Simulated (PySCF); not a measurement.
A PySCF script (with the pyscf-properties extension) for the NMR shieldings of `Cl[SiH2][SiH2][SiH2]C`, CH9ClSi3, on a GFN2-xTB geometry:

```python
import basis_set_exchange as bse
import numpy as np
from pyscf import gto, dft
from pyscf.prop import nmr

atoms = """
C    -1.822997    0.660335    0.713650
Si   -1.402954   -0.768208   -0.467289
Si    0.812221   -0.563968   -1.151949
Si    2.255787    0.431502    0.366978
Cl    1.837325   -0.296633    2.226500
H    -1.181152    0.642000    1.590347
H    -2.850320    0.601432    1.060650
H    -1.694954    1.626603    0.232619
H    -1.662891   -2.030144    0.240079
H    -2.358144   -0.730011   -1.585480
H     1.354373   -1.879633   -1.532717
H     0.923982    0.217797   -2.396166
H     2.097275    1.883202    0.490550
H     3.691771    0.205255    0.190062
"""
names = dict.fromkeys(["C", "Si", "Cl", "H"], "pcSseg-1")
basis = {el: gto.basis.parse(bse.get_basis(n, elements=[el], fmt="nwchem")) for el, n in names.items()}
mol = gto.M(atom=atoms, basis=basis, charge=0, verbose=0)
mf = dft.RKS(mol, xc="PBE0")
mf.grids.level = 2
mf.grids.alignment = dft.numint.BLKSIZE   # the property module wants whole blocks of grid points
mf.conv_tol = 1e-9
mf.kernel()

calc = nmr.RKS(mf)   # GIAO
C = mf.mo_coeff
Co = C[:, mf.mo_occ > 0]
resp = mf.gen_response(singlet=True, hermi=2)
def vind(x):   # induced exchange potential for any number of trial vectors
    d = np.einsum("pi,xij,qj->xpq", C, 2 * x.reshape(-1, C.shape[1], Co.shape[1]), Co, optimize=True)
    return np.einsum("xpq,pi,qj->xij", resp(d - d.transpose(0, 2, 1)), C, Co, optimize=True).ravel()
mo1, _ = nmr.rhf.solve_mo1(calc, with_cphf=vind)
sigma = calc.kernel(mo1)
for i, s in enumerate(sigma):   # ppm
    w = np.linalg.eigvalsh((s + s.T) / 2)
    print("%2d %-2s iso %8.1f  s11 %8.1f  s22 %8.1f  s33 %8.1f" % (i, mol.atom_pure_symbol(i), w.mean(), *w))
```

Question: What are the results?

Answer: 
```
 0 C  iso    195.3  s11    189.2  s22    196.9  s33    199.9
 1 Si iso    425.9  s11    405.5  s22    406.8  s33    465.4
 2 Si iso    474.0  s11    448.3  s22    483.2  s33    490.5
 3 Si iso    376.5  s11    315.8  s22    363.6  s33    450.0
 4 Cl iso   1048.6  s11    969.7  s22   1084.5  s33   1091.7
 5 H  iso     31.2  s11     25.1  s22     30.1  s33     38.3
 6 H  iso     31.3  s11     26.0  s22     27.7  s33     40.0
 7 H  iso     31.6  s11     27.3  s22     29.1  s33     38.3
 8 H  iso     27.5  s11     24.5  s22     25.3  s33     32.8
 9 H  iso     27.5  s11     23.9  s22     25.4  s33     33.4
10 H  iso     28.2  s11     24.5  s22     25.7  s33     34.3
11 H  iso     28.4  s11     24.7  s22     25.9  s33     34.7
12 H  iso     26.3  s11     22.8  s22     24.7  s33     31.5
13 H  iso     26.2  s11     21.7  s22     24.8  s33     32.1
```

These numbers come from an equivalent density-fitted implementation of the same equations, which agrees with the script to about 0.01 ppm for H and up to a few tenths of a ppm for heavy atoms, so last digits may differ.

Question: Turn these shieldings into chemical shifts. Referencing at the same level of theory: ¹³C (σref 186.93), ²⁹Si (σref 349.16), ¹H (σref 31.72) against TMS; HCl for ³⁵Cl (σref 949.78).

Answer: Averaging equivalent atoms: C 0: -8.4; Si 3: -27.3; Si 1: -76.7; Si 2: -124.9; Cl 4: -99; H 12/13: 5.47; H 8/9: 4.18; H 10/11: 3.40; H 5/6/7: 0.38 ppm. 

Size and cost of the density-fitted run: 158 basis functions, 45 s wall time on 1 thread of an Arm Neoverse N1, shared host; peak memory 0.73 GiB.
